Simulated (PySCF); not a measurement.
Work out the structure from these simulated measurements.

Formula: C3H16Ge3OSi.

* 13C NMR: chemical shifts (computed TMS as zero) by class: 2.3 (3 C) ppm [GIAO PBE0/pcSseg-1]
* 1H NMR: chemical shifts (computed TMS as zero) by class: 5.53 (2 H), 3.83 (3 H), 3.58 (2 H), 0.06 (9 H) ppm [GIAO PBE0/pcSseg-1]
* Dipole: 0.72 D [PBE0/pcSseg-1]
* Rotational structure: rotational constants A, B, C: 0.740, 0.381, 0.295 GHz [PBE0-D3(BJ)/def2-SVP]
* NMR, other nuclei: isotropic shieldings of nuclei other than C and H, by class: 301 (1 O), 330 (1 Si), 1379 (1 Ge), 1645 (1 Ge), 1671 (1 Ge) ppm [GIAO PBE0/pcSseg-1]

Gas-phase values; electronic properties from PySCF, density fitting. Levels stand in brackets. One conformer (not necessarily the lowest) at the PBE0-D3(BJ)/def2-SVP geometry, without solvent, vibrations or thermal averaging. The calculation is non-relativistic and has no spin–orbit coupling, an omission that weighs most on germanium. Each NMR value is the plain mean over a class of atoms that symmetry, rotation or inversion makes alike.

Question: Give a SMILES that accounts for the data.

Answer: Numbering: `[CH3:1][Si:2]([CH3:3])([CH3:4])[O:5][GeH2:6][GeH2:7][GeH3:8]`. 3 carbons fall into 1 class: Si-methyl carbon [C1/C3/C4] (2.3 ppm, 3 C). Hydrogen classes from least to most shielded: 2 H on a germanium bonded to Ge, O and 2 H, Ge6 (5.53 ppm), 3 H on a germanium bonded to Ge and 3 H, Ge8 (3.83 ppm), 2 H on a germanium bonded to 2 Ge and 2 H, Ge7 (3.58 ppm), 9 H on 3 Si-methyl carbons, C1/C3/C4 (0.06 ppm, a mean of values up to 0.5 ppm apart in this geometry). The other shieldings belong to: 301 ppm, oxygen bonded to Ge and Si [O5]; 330 ppm, oxygen-bound silicon [Si2]; 1379 ppm, germanium bonded to Ge, O and 2 H [Ge6]; 1645 ppm, germanium bonded to Ge and 3 H [Ge8]; 1671 ppm, germanium bonded to 2 Ge and 2 H [Ge7]. The optimised geometry has point group C1 and is an asymmetric top. Structure: `C[Si](C)(C)[O][GeH2][GeH2][GeH3]`. The assignments are read from this structure; whether some other isomer fits the data as well wasn't checked. NMR values of atoms bound to Ge lack the spin–orbit term that these neighbours bring.

Shape of the structure used: `[CH3:1][Si:2]([CH3:3])([CH3:4])[O:5][GeH2:6][GeH2:7][GeH3:8]`: C1–Si2–O5–Ge6 -162°, Si2–O5–Ge6–Ge7 -51°, O5–Ge6–Ge7–Ge8 76°.

Wall-clock times with 24 atoms in the input: PBE0/pcSseg-1 NMR shielding, 3.4 min; PBE0-D3(BJ)/def2-SVP geometry optimisation, 28 min. They ran on one thread of Arm Neoverse N1. This isn't a like-for-like benchmark. The hosts were shared with other jobs, which can slow a run.
